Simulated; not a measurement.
Geometry (Å), basis def2-TZVP:
```xyz
4

F      1.35220     0.02690    -0.15771
S     -0.03515    -0.03522     0.44456
F     -0.65726     1.17090    -0.22593
F     -0.63246    -1.13518    -0.40669
```

Output of a run of the program:

```
WARN dft: RAYON_NUM_THREADS=1 ignored (pool sized by the plan → 1); use --threads N
Functional definition: PBE
integrals: 0.04 GiB planned
729 factors; their error is unknown
mean field: 0.32 GiB planned
mean field evaluation 1: about -18956.3335 eV, gradient 9.5e1 eV
mean field evaluation 2: about -18892.7852 eV, gradient 2.3e2 eV
mean field evaluation 4: about -18967.7988 eV, gradient 6.4e0 eV
mean field evaluation 8: about -18967.8635 eV, gradient 1.3e-1 eV
mean field evaluation 16: about -18967.8555 eV, gradient 4.0e-5 eV
mean field -18967.85552438 eV, -697.0558336468 hartree, gradient 2.7e-5 eV, S^2 0.000000; 0 other end points of the search recorded, 0 dependent functions left out
the calculation of the forces begins
reference -18967.85554344 eV, -697.0558343473 hartree; 21, 21 occupied and 109, 109 virtual orbitals, 729 factors
relax step   1: F+E_penalty+E_count = -18967.85552438 eV  Δ(F+E_penalty+E_count) = +0.000e0 eV  max|allowed force component| = 9.219e-1 eV/Å  Δτ_max = 0.0000 Å  (27 SCF iters, accepted)
these checks for a lower state are left out or cut short: starts, cluster_reference, orbital_swaps, neighbouring_geometries, increment
integrals: 0.04 GiB planned
729 factors; their error is unknown
mean field: 0.32 GiB planned
mean field -18967.86837743 eV, -697.0563059877 hartree, gradient 1.6e-5 eV, S^2 0.000000; 0 other end points of the search recorded, 0 dependent functions left out
the calculation of the forces begins
reference -18967.86839652 eV, -697.0563066892 hartree; 21, 21 occupied and 109, 109 virtual orbitals, 729 factors
relax step   2: F+E_penalty+E_count = -18967.86837743 eV  Δ(F+E_penalty+E_count) = -1.285e-2 eV  max|allowed force component| = 5.904e-1 eV/Å  Δτ_max = 0.0069 Å  (29 SCF iters, accepted)
these checks for a lower state are left out or cut short: starts, cluster_reference, orbital_swaps, neighbouring_geometries, increment
integrals: 0.04 GiB planned
729 factors; their error is unknown
mean field: 0.32 GiB planned
mean field evaluation 32: about -18967.8767 eV, gradient 1.7e-5 eV
mean field -18967.87669430 eV, -697.0566116271 hartree, gradient 1.7e-5 eV, S^2 0.000000; 0 other end points of the search recorded, 0 dependent functions left out
the calculation of the forces begins
reference -18967.87671344 eV, -697.0566123305 hartree; 21, 21 occupied and 109, 109 virtual orbitals, 729 factors
relax step   3: F+E_penalty+E_count = -18967.87669430 eV  Δ(F+E_penalty+E_count) = -8.317e-3 eV  max|allowed force component| = 5.196e-2 eV/Å  Δτ_max = 0.0110 Å  (28 SCF iters, accepted)
these checks for a lower state are left out or cut short: starts, cluster_reference, orbital_swaps, neighbouring_geometries, increment
integrals: 0.04 GiB planned
729 factors; their error is unknown
mean field: 0.32 GiB planned
mean field -18967.87662596 eV, -697.0566091155 hartree, gradient 1.7e-5 eV, S^2 0.000000; 0 other end points of the search recorded, 0 dependent functions left out
the calculation of the forces begins
reference -18967.87664510 eV, -697.0566098189 hartree; 21, 21 occupied and 109, 109 virtual orbitals, 729 factors
relax step   4: F+E_penalty+E_count = -18967.87662596 eV  Δ(F+E_penalty+E_count) = +6.834e-5 eV  max|allowed force component| = 5.845e-2 eV/Å  Δτ_max = 0.0026 Å  (29 SCF iters, rejected (line search))
these checks for a lower state are left out or cut short: starts, cluster_reference, orbital_swaps, neighbouring_geometries, increment
integrals: 0.04 GiB planned
729 factors; their error is unknown
mean field: 0.32 GiB planned
mean field -18967.87672539 eV, -697.0566127694 hartree, gradient 7.8e-6 eV, S^2 0.000000; 0 other end points of the search recorded, 0 dependent functions left out
the calculation of the forces begins
reference -18967.87674453 eV, -697.0566134728 hartree; 21, 21 occupied and 109, 109 virtual orbitals, 729 factors
relax step   5: F+E_penalty+E_count = -18967.87672539 eV  Δ(F+E_penalty+E_count) = -3.108e-5 eV  max|allowed force component| = 2.678e-4 eV/Å  Δτ_max = 0.0008 Å  (22 SCF iters, accepted)
integrals: 0.04 GiB planned
729 factors; their error is unknown
mean field: 0.32 GiB planned
mean field evaluation 64: about -18967.8767 eV, gradient 4.9e-4 eV
mean field -18967.87672539 eV, -697.0566127694 hartree, gradient 7.6e-6 eV, S^2 0.000000; 1 other end points of the search recorded, 0 dependent functions left out
the calculation of the forces begins
reference -18967.87674453 eV, -697.0566134728 hartree; 21, 21 occupied and 109, 109 virtual orbitals, 729 factors
Total energy: -18967.87674453 eV, -697.0566134728 hartree
Atom 0 at     1.370233     0.027079    -0.157440 Å, force     0.000268     0.000009    -0.000048 eV/Å
Atom 1 at    -0.035419    -0.035504     0.448040 Å, force    -0.000015    -0.000019     0.000208 eV/Å
Atom 2 at    -0.666299     1.186487    -0.226589 Å, force    -0.000128     0.000231    -0.000063 eV/Å
Atom 3 at    -0.641178    -1.150665    -0.409778 Å, force    -0.000125    -0.000221    -0.000097 eV/Å
Dipole moment:    -0.025995    -0.026067     0.328870 e Å
```

Q: Write an input that produces this run.

A: Several could match; the one computed here: 
Input:
```yaml
crystal:
  periodic: [false, false, false]
  atoms:
    - {symbol: F, position_ang: [1.35220294, 0.02690012, -0.15770586]}
    - {symbol: S, position_ang: [-0.03514699, -0.03522348, 0.44455899]}
    - {symbol: F, position_ang: [-0.65725713, 1.17090359, -0.22593232]}
    - {symbol: F, position_ang: [-0.63246229, -1.13518419, -0.40668892]}
basis:
  gaussian:
    orbitals: def2-TZVP
hamiltonian:
  xc: {name: PBE}
total_charge: 1
relax: {f_tol: 0.003, max_steps: 100}
```
